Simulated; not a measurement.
CH6BBrSi can be A, `B[SiH2]CBr`, or B, `CB([SiH3])Br`.

Gas-phase electronic energies from the program, PBE0-D4/def2-TZVP geometries. CCSD(T)/CBS is the MP2 limit (def2-TZVPP, def2-QZVPP) plus CCSD(T) − MP2 in def2-TZVPP, frozen cores. DFT in def2-TZVPP. B3LYP here is the variant with VWN-RPA as its local correlation; programs differ in this. For Br outer-core shells are correlated without core-valence functions, which leaves a few kJ/mol of doubt a bond. Scalar relativity is left out up to krypton. One conformer a species, not always the lowest.

Question: Which is lower in electronic energy at CCSD(T)/CBS, and by how much? (An estimate is asked.)

Answer: The calculation gave: B, by 174.1 kJ/mol.

Question: Give E(B) − E(A) in kJ/mol with CCSD(T)/def2-TZVPP, B3LYP-D4, MP2/def2-TZVPP, HF/def2-TZVPP, PBE0-D4, ωB97M-V, PBE-D4. (An estimate is asked.)

Answer: Computed: CCSD(T)/def2-TZVPP -173.1, B3LYP-D4 -173.4, MP2/def2-TZVPP -177.8, HF/def2-TZVPP -162.8, PBE0-D4 -179.9, ωB97M-V -173.9, PBE-D4 -180.9. None reverses the order clearly.

Largest T1 diagnostic: 0.011.

In def2-TZVPP, CCSD(T) changes the Hartree–Fock value by −10.3 kJ/mol (the triples alone add −2.1 kJ/mol) and MP2 changes it by −15.0 kJ/mol.

Wall times of runs on species here (10 atoms): PBE-D4/def2-TZVPP single point (2 runs), 0.9 to 1.9 s each; B3LYP-D4/def2-TZVPP single point (2 runs), 1.6 to 4.8 s each; MP2/def2-QZVPP single point (2 runs), 7 to 22 s each; CCSD(T)/def2-TZVPP single point (2 runs), 34 s to 2.3 min each. They ran on 4 threads of AMD EPYC 9R45 or Arm Neoverse V2. The hosts were shared, and the program was a development build.
